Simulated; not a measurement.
# Molecular dynamics of C4H10OSi

Input file:

```yaml
crystal:
  periodic: [false, false, false]
  atoms:
    - { symbol: C, position_ang: [0.5329, 0.162852, 1.930324] }
    - { symbol: C, position_ang: [0.75763, 0.240375, 0.429388] }
    - { symbol: C, position_ang: [0.770186, -1.089077, -0.431884] }
    - { symbol: C, position_ang: [-0.235215, -0.673781, -1.66157] }
    - { symbol: Si, position_ang: [-0.736953, 0.878858, -0.70574] }
    - { symbol: O, position_ang: [-2.3835, 0.82683, -0.119373] }
    - { symbol: H, position_ang: [1.415197, -0.091328, 2.543601] }
    - { symbol: H, position_ang: [-0.231246, -0.635547, 2.164081] }
    - { symbol: H, position_ang: [0.198806, 1.04734, 2.493756] }
    - { symbol: H, position_ang: [1.633433, 0.896475, 0.202349] }
    - { symbol: H, position_ang: [0.26135, -1.86618, 0.125005] }
    - { symbol: H, position_ang: [1.761945, -1.431918, -0.861306] }
    - { symbol: H, position_ang: [0.36393, -0.648252, -2.614988] }
    - { symbol: H, position_ang: [-1.070987, -1.400448, -1.763625] }
    - { symbol: H, position_ang: [-0.600297, 2.230188, -1.155302] }
    - { symbol: H, position_ang: [-2.507403, 1.695553, 0.435103] }
basis:
  gaussian: { orbitals: STO-3G }
hamiltonian:
  xc: blyp
md:
  timestep: 0.5
  n_steps: 190
  ensemble: nve
  temperature: 200.0
  initial_velocities: maxwell_boltzmann
  seed: 874860
```

Command:

```bash
$ dft run input.yaml --threads 1 --pin off --max-ram 2048MiB --backend cpu --events-out ev --progress --plain --runs-dir out
```

It goes on from the last frame of an earlier run, with new velocities.

Output, in part (one step line in 4, the closing report, with atoms numbered from 0):

```
md step     0: t =     0.00 fs  T =   200.0 K  F+E_penalty+E_count = -14059.76380282 eV  E_kin = 0.361928 eV  conserved = -14059.40187483 eV  (23 SCF iters)
md step     4: t =     2.00 fs  T =   158.6 K  F+E_penalty+E_count = -14059.68741932 eV  E_kin = 0.286965 eV  conserved = -14059.40045451 eV  (26 SCF iters)
md step     8: t =     4.00 fs  T =   240.7 K  F+E_penalty+E_count = -14059.83746406 eV  E_kin = 0.435620 eV  conserved = -14059.40184375 eV  (26 SCF iters)
md step    12: t =     6.00 fs  T =   329.4 K  F+E_penalty+E_count = -14059.99871709 eV  E_kin = 0.596179 eV  conserved = -14059.40253844 eV  (26 SCF iters)
md step    16: t =     8.00 fs  T =   289.6 K  F+E_penalty+E_count = -14059.92499691 eV  E_kin = 0.523996 eV  conserved = -14059.40100048 eV  (26 SCF iters)
md step    20: t =    10.00 fs  T =   273.1 K  F+E_penalty+E_count = -14059.89661379 eV  E_kin = 0.494252 eV  conserved = -14059.40236188 eV  (26 SCF iters)
md step    24: t =    12.00 fs  T =   171.3 K  F+E_penalty+E_count = -14059.71060956 eV  E_kin = 0.309915 eV  conserved = -14059.40069485 eV  (26 SCF iters)
md step    28: t =    14.00 fs  T =   175.0 K  F+E_penalty+E_count = -14059.71767111 eV  E_kin = 0.316720 eV  conserved = -14059.40095104 eV  (26 SCF iters)
md step    32: t =    16.00 fs  T =   275.6 K  F+E_penalty+E_count = -14059.90105692 eV  E_kin = 0.498737 eV  conserved = -14059.40232037 eV  (26 SCF iters)
md step    36: t =    18.00 fs  T =   277.9 K  F+E_penalty+E_count = -14059.90420866 eV  E_kin = 0.502927 eV  conserved = -14059.40128180 eV  (24 SCF iters)
md step    40: t =    20.00 fs  T =   280.7 K  F+E_penalty+E_count = -14059.91013778 eV  E_kin = 0.507944 eV  conserved = -14059.40219377 eV  (26 SCF iters)
md step    44: t =    22.00 fs  T =   201.7 K  F+E_penalty+E_count = -14059.76637618 eV  E_kin = 0.364951 eV  conserved = -14059.40142469 eV  (26 SCF iters)
md step    48: t =    24.00 fs  T =   159.6 K  F+E_penalty+E_count = -14059.68979410 eV  E_kin = 0.288889 eV  conserved = -14059.40090490 eV  (26 SCF iters)
md step    52: t =    26.00 fs  T =   212.3 K  F+E_penalty+E_count = -14059.78600182 eV  E_kin = 0.384165 eV  conserved = -14059.40183696 eV  (26 SCF iters)
md step    56: t =    28.00 fs  T =   228.2 K  F+E_penalty+E_count = -14059.81413219 eV  E_kin = 0.413034 eV  conserved = -14059.40109802 eV  (26 SCF iters)
md step    60: t =    30.00 fs  T =   281.6 K  F+E_penalty+E_count = -14059.91147986 eV  E_kin = 0.509666 eV  conserved = -14059.40181357 eV  (26 SCF iters)
md step    64: t =    32.00 fs  T =   285.3 K  F+E_penalty+E_count = -14059.91837951 eV  E_kin = 0.516323 eV  conserved = -14059.40205652 eV  (26 SCF iters)
md step    68: t =    34.00 fs  T =   263.2 K  F+E_penalty+E_count = -14059.87741233 eV  E_kin = 0.476357 eV  conserved = -14059.40105518 eV  (26 SCF iters)
md step    72: t =    36.00 fs  T =   296.1 K  F+E_penalty+E_count = -14059.93803165 eV  E_kin = 0.535887 eV  conserved = -14059.40214426 eV  (26 SCF iters)
md step    76: t =    38.00 fs  T =   250.7 K  F+E_penalty+E_count = -14059.85540578 eV  E_kin = 0.453664 eV  conserved = -14059.40174133 eV  (26 SCF iters)
md step    80: t =    40.00 fs  T =   191.6 K  F+E_penalty+E_count = -14059.74773648 eV  E_kin = 0.346680 eV  conserved = -14059.40105666 eV  (26 SCF iters)
md step    84: t =    42.00 fs  T =   166.7 K  F+E_penalty+E_count = -14059.70335193 eV  E_kin = 0.301594 eV  conserved = -14059.40175843 eV  (26 SCF iters)
md step    88: t =    44.00 fs  T =   160.3 K  F+E_penalty+E_count = -14059.69091054 eV  E_kin = 0.290013 eV  conserved = -14059.40089724 eV  (26 SCF iters)
md step    92: t =    46.00 fs  T =   232.2 K  F+E_penalty+E_count = -14059.82171954 eV  E_kin = 0.420125 eV  conserved = -14059.40159484 eV  (25 SCF iters)
md step    96: t =    48.00 fs  T =   287.3 K  F+E_penalty+E_count = -14059.92195817 eV  E_kin = 0.519851 eV  conserved = -14059.40210725 eV  (25 SCF iters)
md step   100: t =    50.00 fs  T =   289.3 K  F+E_penalty+E_count = -14059.92511607 eV  E_kin = 0.523536 eV  conserved = -14059.40158002 eV  (26 SCF iters)
md step   104: t =    52.00 fs  T =   255.9 K  F+E_penalty+E_count = -14059.86505633 eV  E_kin = 0.463124 eV  conserved = -14059.40193250 eV  (26 SCF iters)
md step   108: t =    54.00 fs  T =   198.7 K  F+E_penalty+E_count = -14059.76043082 eV  E_kin = 0.359588 eV  conserved = -14059.40084263 eV  (26 SCF iters)
md step   112: t =    56.00 fs  T =   208.1 K  F+E_penalty+E_count = -14059.77776069 eV  E_kin = 0.376515 eV  conserved = -14059.40124542 eV  (23 SCF iters)
md step   116: t =    58.00 fs  T =   256.8 K  F+E_penalty+E_count = -14059.86647568 eV  E_kin = 0.464716 eV  conserved = -14059.40175972 eV  (26 SCF iters)
md step   120: t =    60.00 fs  T =   295.1 K  F+E_penalty+E_count = -14059.93574162 eV  E_kin = 0.534005 eV  conserved = -14059.40173642 eV  (26 SCF iters)
md step   124: t =    62.00 fs  T =   295.0 K  F+E_penalty+E_count = -14059.93536176 eV  E_kin = 0.533831 eV  conserved = -14059.40153067 eV  (26 SCF iters)
md step   128: t =    64.00 fs  T =   277.4 K  F+E_penalty+E_count = -14059.90400834 eV  E_kin = 0.501922 eV  conserved = -14059.40208618 eV  (26 SCF iters)
md step   132: t =    66.00 fs  T =   192.4 K  F+E_penalty+E_count = -14059.74918449 eV  E_kin = 0.348104 eV  conserved = -14059.40108017 eV  (26 SCF iters)
md step   136: t =    68.00 fs  T =   161.7 K  F+E_penalty+E_count = -14059.69342570 eV  E_kin = 0.292578 eV  conserved = -14059.40084770 eV  (26 SCF iters)
md step   140: t =    70.00 fs  T =   215.3 K  F+E_penalty+E_count = -14059.79166728 eV  E_kin = 0.389698 eV  conserved = -14059.40196902 eV  (26 SCF iters)
md step   144: t =    72.00 fs  T =   229.3 K  F+E_penalty+E_count = -14059.81572423 eV  E_kin = 0.414872 eV  conserved = -14059.40085180 eV  (26 SCF iters)
md step   148: t =    74.00 fs  T =   301.3 K  F+E_penalty+E_count = -14059.94719225 eV  E_kin = 0.545314 eV  conserved = -14059.40187808 eV  (26 SCF iters)
md step   152: t =    76.00 fs  T =   322.4 K  F+E_penalty+E_count = -14059.98583132 eV  E_kin = 0.583507 eV  conserved = -14059.40232433 eV  (26 SCF iters)
md step   156: t =    78.00 fs  T =   274.4 K  F+E_penalty+E_count = -14059.89752229 eV  E_kin = 0.496535 eV  conserved = -14059.40098732 eV  (26 SCF iters)
md step   160: t =    80.00 fs  T =   262.2 K  F+E_penalty+E_count = -14059.87685138 eV  E_kin = 0.474465 eV  conserved = -14059.40238657 eV  (26 SCF iters)
md step   164: t =    82.00 fs  T =   191.5 K  F+E_penalty+E_count = -14059.74668285 eV  E_kin = 0.346553 eV  conserved = -14059.40012974 eV  (26 SCF iters)
md step   168: t =    84.00 fs  T =   254.5 K  F+E_penalty+E_count = -14059.86242855 eV  E_kin = 0.460524 eV  conserved = -14059.40190449 eV  (24 SCF iters)
md step   172: t =    86.00 fs  T =   290.4 K  F+E_penalty+E_count = -14059.92761211 eV  E_kin = 0.525491 eV  conserved = -14059.40212096 eV  (26 SCF iters)
md step   176: t =    88.00 fs  T =   276.5 K  F+E_penalty+E_count = -14059.90122510 eV  E_kin = 0.500327 eV  conserved = -14059.40089786 eV  (26 SCF iters)
md step   180: t =    90.00 fs  T =   304.3 K  F+E_penalty+E_count = -14059.95342067 eV  E_kin = 0.550682 eV  conserved = -14059.40273864 eV  (26 SCF iters)
md step   184: t =    92.00 fs  T =   226.9 K  F+E_penalty+E_count = -14059.81124546 eV  E_kin = 0.410636 eV  conserved = -14059.40060946 eV  (26 SCF iters)
md step   188: t =    94.00 fs  T =   230.4 K  F+E_penalty+E_count = -14059.81830426 eV  E_kin = 0.416855 eV  conserved = -14059.40144902 eV  (25 SCF iters)
md step   190: t =    95.00 fs  T =   251.2 K  F+E_penalty+E_count = -14059.85694505 eV  E_kin = 0.454635 eV  conserved = -14059.40231012 eV  (24 SCF iters)
Total energy: -14059.85724553 eV, -516.6902236596 hartree
Atom 0 at     0.581764     0.112353     1.980150 Å, force    -0.058579     0.666595    -0.147213 eV/Å
Atom 1 at     0.722009     0.334614     0.386583 Å, force    -0.957387    -2.149688     1.577326 eV/Å
Atom 2 at     0.737323    -1.071782    -0.434215 Å, force     0.069529    -0.737697     0.934766 eV/Å
Atom 3 at    -0.183851    -0.697001    -1.675135 Å, force    -1.468482     0.747783     1.151253 eV/Å
Atom 4 at    -0.749788     0.882823    -0.681338 Å, force     0.312426    -1.204257    -0.621242 eV/Å
Atom 5 at    -2.400501     0.786884    -0.137185 Å, force     0.555342     0.146037    -0.049813 eV/Å
Atom 6 at     1.236592    -0.703362     2.403883 Å, force     0.081165     0.752310    -0.463948 eV/Å
Atom 7 at    -0.447072    -0.161222     2.331790 Å, force     0.128266     0.123683    -0.605886 eV/Å
Atom 8 at     0.808087     1.109989     2.449193 Å, force     0.153697    -0.708171     0.176558 eV/Å
Atom 9 at     1.606602     0.954313     0.184314 Å, force     0.473551     0.043689    -0.110103 eV/Å
Atom 10 at     0.261348    -1.921792     0.185135 Å, force     0.159491     1.289679    -0.653026 eV/Å
Atom 11 at     1.748178    -1.471730    -0.629563 Å, force     0.419580     0.221924    -0.514495 eV/Å
Atom 12 at     0.242587    -0.517182    -2.660404 Å, force     0.883834     0.110859    -0.388002 eV/Å
Atom 13 at    -1.005480    -1.419479    -1.819881 Å, force    -0.051492    -0.244194     0.012426 eV/Å
Atom 14 at    -0.463437     2.192877    -1.188921 Å, force    -0.073506     0.764011    -0.565316 eV/Å
Atom 15 at    -2.513480     1.806440     0.021700 Å, force    -0.627434     0.177440     0.266715 eV/Å
Dipole moment:    -0.044225     0.292157    -0.028221 e Å
```

The run went to its last step. The conserved energy stayed within 0.18 meV per atom of its start (net change -0.027 meV per atom), so the integration is sound. A run of 0.095 ps of so small a system gives no equilibrium averages. Limits of this set-up: minimal basis.

The same pairs are bonded in the first frame and the last. Pairs count as bonded within 1.25 times the sum of covalent radii (0.12 Å more for H–H).

Last frame:

```xyz
16
Properties=species:S:1:pos:R:3
C 0.582 0.112 1.980
C 0.722 0.335 0.387
C 0.737 -1.072 -0.434
C -0.184 -0.697 -1.675
Si -0.750 0.883 -0.681
O -2.401 0.787 -0.137
H 1.237 -0.703 2.404
H -0.447 -0.161 2.332
H 0.808 1.110 2.449
H 1.607 0.954 0.184
H 0.261 -1.922 0.185
H 1.748 -1.472 -0.630
H 0.243 -0.517 -2.660
H -1.006 -1.419 -1.820
H -0.463 2.193 -1.189
H -2.514 1.806 0.022
```

The run took 12 min on 1 thread of Arm Neoverse V1, with other jobs on the host, peak memory 0.1 GiB.
